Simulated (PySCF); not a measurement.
The geometry has D5d symmetry (within 0.05 Å) and had no frequency check at the DFT level, so a distortion to lower symmetry isn't ruled out.

Excitations are Tamm–Dancoff values on a coarser integration grid. The basis has no diffuse functions, so Rydberg states are missing or too high.

closo-1,12-C2B10H12 (charge 0, multiplicity 1)

Calculation: CAM-B3LYP-D3(BJ)/def2-SVP // PBE0-D3(BJ)/def2-SVP (PySCF).

The HOMO comes out as -10.29 eV, the dipole moment is 0.00 D and the LUMO is 1.05 eV. The HOMO–LUMO gap comes out as 11.34 eV, the S1 excitation (TDA) is 7.87 eV and the S1 oscillator strength is 0.000. The vertical ionisation energy (Delta-SCF) comes out as 10.86 eV and the total energy comes out as -331.6576 Ha. The cost comes out as very roughly 17 core-minutes.

Bonded distances (Å): C1–B2 1.696, C1–B5 1.696, C1–B6 1.696, C1–B7 1.696, C1–B12 1.696, C1–H13 1.090, B2–B5 1.776, B2–B6 1.776, B2–B10 1.767, B2–B11 1.767, B2–H14 1.196, B3–B4 1.776, B3–B7 1.767, B3–C8 1.696, B3–B9 1.776, B3–B12 1.767, B3–H15 1.196, B4–B6 1.767, B4–B7 1.767, B4–C8 1.696, B4–B11 1.776, B4–H16 1.196, B5–B9 1.767, B5–B10 1.767, B5–B12 1.776, B5–H17 1.196, B6–B7 1.776, B6–B11 1.767, B6–H18 1.196, B7–B12 1.776, B7–H19 1.196, C8–B9 1.696, C8–B10 1.696, C8–B11 1.696, C8–H20 1.090, B9–B10 1.776, B9–B12 1.767, B9–H21 1.196, B10–B11 1.776, B10–H22 1.196, B11–H23 1.196, B12–H24 1.196. Angles (°): B2–C1–B5 63.1, B2–C1–B6 63.1, B2–C1–B7 115.8, B2–C1–B12 115.8, B2–C1–H13 117.1, B5–C1–B6 115.8, B5–C1–B7 115.8, B5–C1–B12 63.1, B5–C1–H13 117.1, B6–C1–B7 63.1, B6–C1–B12 115.8, B6–C1–H13 117.1, B7–C1–B12 63.1, B7–C1–H13 117.1, B12–C1–H13 117.1, C1–B2–B5 58.4, C1–B2–B6 58.4, C1–B2–B10 103.9, C1–B2–B11 103.9, C1–B2–H14 121.0, B5–B2–B6 108.0, B5–B2–B10 59.8, B5–B2–B11 108.1, B5–B2–H14 119.9, B6–B2–B10 108.1, B6–B2–B11 59.8, B6–B2–H14 119.9, B10–B2–B11 60.3, B10–B2–H14 126.0, B11–B2–H14 126.0, B4–B3–B7 59.8, B4–B3–C8 58.4, B4–B3–B9 108.0, B4–B3–B12 108.1, B4–B3–H15 119.9, B7–B3–C8 103.9, B7–B3–B9 108.1, B7–B3–B12 60.3, B7–B3–H15 126.0, C8–B3–B9 58.4, C8–B3–B12 103.9, C8–B3–H15 121.0, B9–B3–B12 59.8, B9–B3–H15 119.9, B12–B3–H15 126.0, B3–B4–B6 108.1, B3–B4–B7 59.8, B3–B4–C8 58.4, B3–B4–B11 108.0, B3–B4–H16 119.9, B6–B4–B7 60.3, B6–B4–C8 103.9, B6–B4–B11 59.8, B6–B4–H16 126.0, B7–B4–C8 103.9, B7–B4–B11 108.1, B7–B4–H16 126.0, C8–B4–B11 58.4, C8–B4–H16 121.0, B11–B4–H16 119.9, C1–B5–B2 58.4, C1–B5–B9 103.9, C1–B5–B10 103.9, C1–B5–B12 58.4, C1–B5–H17 121.0, B2–B5–B9 108.1, B2–B5–B10 59.8, B2–B5–B12 108.0, B2–B5–H17 119.9, B9–B5–B10 60.3, B9–B5–B12 59.8, B9–B5–H17 126.0, B10–B5–B12 108.1, B10–B5–H17 126.0, B12–B5–H17 119.9, C1–B6–B2 58.4, C1–B6–B4 103.9, C1–B6–B7 58.4, C1–B6–B11 103.9, C1–B6–H18 121.0, B2–B6–B4 108.1, B2–B6–B7 108.0, B2–B6–B11 59.8, B2–B6–H18 119.9, B4–B6–B7 59.8, B4–B6–B11 60.3, B4–B6–H18 126.0, B7–B6–B11 108.1, B7–B6–H18 119.9, B11–B6–H18 126.0, C1–B7–B3 103.9, C1–B7–B4 103.9, C1–B7–B6 58.4, C1–B7–B12 58.4, C1–B7–H19 121.0, B3–B7–B4 60.3, B3–B7–B6 108.1, B3–B7–B12 59.8, B3–B7–H19 126.0, B4–B7–B6 59.8, B4–B7–B12 108.1, B4–B7–H19 126.0, B6–B7–B12 108.0, B6–B7–H19 119.9, B12–B7–H19 119.9, B3–C8–B4 63.1, B3–C8–B9 63.1, B3–C8–B10 115.8, B3–C8–B11 115.8, B3–C8–H20 117.1, B4–C8–B9 115.8, B4–C8–B10 115.8, B4–C8–B11 63.1, B4–C8–H20 117.1, B9–C8–B10 63.1, B9–C8–B11 115.8, B9–C8–H20 117.1, B10–C8–B11 63.1, B10–C8–H20 117.1, B11–C8–H20 117.1, B3–B9–B5 108.1, B3–B9–C8 58.4, B3–B9–B10 108.0, B3–B9–B12 59.8, B3–B9–H21 119.9, B5–B9–C8 103.9, B5–B9–B10 59.8, B5–B9–B12 60.3, B5–B9–H21 126.0, C8–B9–B10 58.4, C8–B9–B12 103.9, C8–B9–H21 121.0, B10–B9–B12 108.1, B10–B9–H21 119.9, B12–B9–H21 126.0, B2–B10–B5 60.3, B2–B10–C8 103.9, B2–B10–B9 108.1, B2–B10–B11 59.8, B2–B10–H22 126.0, B5–B10–C8 103.9, B5–B10–B9 59.8, B5–B10–B11 108.1, B5–B10–H22 126.0, C8–B10–B9 58.4, C8–B10–B11 58.4, C8–B10–H22 121.0, B9–B10–B11 108.0, B9–B10–H22 119.9, B11–B10–H22 119.9, B2–B11–B4 108.1, B2–B11–B6 60.3, B2–B11–C8 103.9, B2–B11–B10 59.8, B2–B11–H23 126.0, B4–B11–B6 59.8, B4–B11–C8 58.4, B4–B11–B10 108.0, B4–B11–H23 119.9, B6–B11–C8 103.9, B6–B11–B10 108.1, B6–B11–H23 126.0, C8–B11–B10 58.4, C8–B11–H23 121.0, B10–B11–H23 119.9, C1–B12–B3 103.9, C1–B12–B5 58.4, C1–B12–B7 58.4, C1–B12–B9 103.9, C1–B12–H24 121.0, B3–B12–B5 108.1, B3–B12–B7 59.8, B3–B12–B9 60.3, B3–B12–H24 126.0, B5–B12–B7 108.0, B5–B12–B9 59.8, B5–B12–H24 119.9, B7–B12–B9 108.1, B7–B12–H24 119.9, B9–B12–H24 126.0.
